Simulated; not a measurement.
Results of a calculation; reference values are marked as such.
Q: Species: Bk2+. Configuration: [Hg] 5f9 6p5.75 7s0.25 (fractional occupations, a model configuration). Code: a radial shooting solver on a logarithmic mesh with Libxc functionals. Model: scalar-relativistic Kohn-Sham, AM05, spin-polarised, spherical densities, finite nucleus; open shells are filled with parallel spins first (spin-orbit coupling, left out, can overturn this in heavy ions); Fermi nuclear charge, rms radius 5.82 fm (estimated from 0.836 A^(1/3) + 0.57 fm). Some entries of the table are withheld. Estimate them.

| orbital | occ. | eigenvalue (eV) | r(max) (bohr) | <r^2> (bohr^2) |
|---|---|---|---|---|
| 1s up | 1 | -131983.4 | 0.007366 | 0.0002250 |
| 1s down | 1 | -131983.4 | 0.007366 | 0.0002250 |
| 2s up | 1 | -25206.46 | 0.04447 | 0.003336 |
| 2s down | 1 | -25206.42 | 0.04447 | 0.003336 |
| 2p up | 3 | -20549.68 | 0.03858 | 0.003070 |
| 2p down | 3 | -20549.64 | 0.03858 | 0.003070 |
| 3s up | 1 | -6482.170 | 0.1263 | 0.02138 |
| 3s down | 1 | -6481.574 | 0.1263 | 0.02138 |
| 3p up | 3 | -5205.220 | 0.1304 | 0.02342 |
| 3p down | 3 | -5204.596 | 0.1304 | 0.02342 |
| 3d up | 5 | -4182.805 | 0.1068 | 0.01959 |
| 3d down | 5 | -4182.301 | 0.1068 | 0.01959 |
| 4s up | 1 | -1711.348 | 0.2804 | 0.09754 |
| 4s down | 1 | -1710.913 | 0.2804 | 0.09755 |
| 4p up | 3 | -1294.903 | 0.3023 | 0.1155 |
| 4p down | 3 | -1294.503 | 0.3023 | 0.1155 |
| 4d up | 5 | -906.1406 | 0.3048 | 0.1252 |
| 4d down | 5 | -905.6981 | 0.3048 | 0.1251 |
| 4f up | 7 | -505.3043 | 0.2617 | 0.1204 |
| 4f down | 7 | -504.6779 | 0.2617 | 0.1203 |
| 5s up | 1 | -400.3873 | 0.5743 | 0.4044 |
| 5s down | 1 | -398.4885 | 0.5738 | 0.4032 |
| 5p up | 3 | -268.1522 | 0.6411 | 0.5194 |
| 5p down | 3 | -265.7801 | 0.6402 | 0.5174 |
| 5d up | 5 | -137.5021 | 0.7183 | 0.7095 |
| 5d down | 5 | -134.7038 | 0.7167 | 0.7068 |
| 6s up | 1 | -70.7329 | 1.210 | 1.957 |
| 6s down | 1 | -67.9437 | 1.213 | 1.985 |
| 6p up | 3 | -39.6958 | 1.463 | 3.080 |
| 6p down | 2.75 | -37.5675 | 1.475 | 3.169 |
| 5f up | 7 | -19.8283 | 0.8988 | 1.779 |
| 5f down | 2 | -17.0145 | 0.8971 | 1.899 |
| 7s up | 0.25 | (1) | 2.949 | 12.05 |
| 7s down | 0 | (2) | 3.008 | 12.68 |
| 6d up | 0 | -14.1280 | 2.121 | 7.845 |
| 6d down | 0 | -13.0593 | 2.179 | 8.537 |
| 7p up | 0 | (3) | 3.889 | 20.82 |
| 7p down | 0 | (4) | 4.016 | 22.13 |

A: 
(1) 7s up eigenvalue (eV): -15.7521
(2) 7s down eigenvalue (eV): -15.0394
(3) 7p up eigenvalue (eV): -10.2764
(4) 7p down eigenvalue (eV): -9.8810

The run behind this took 0.38 s on one thread (processor not recorded).
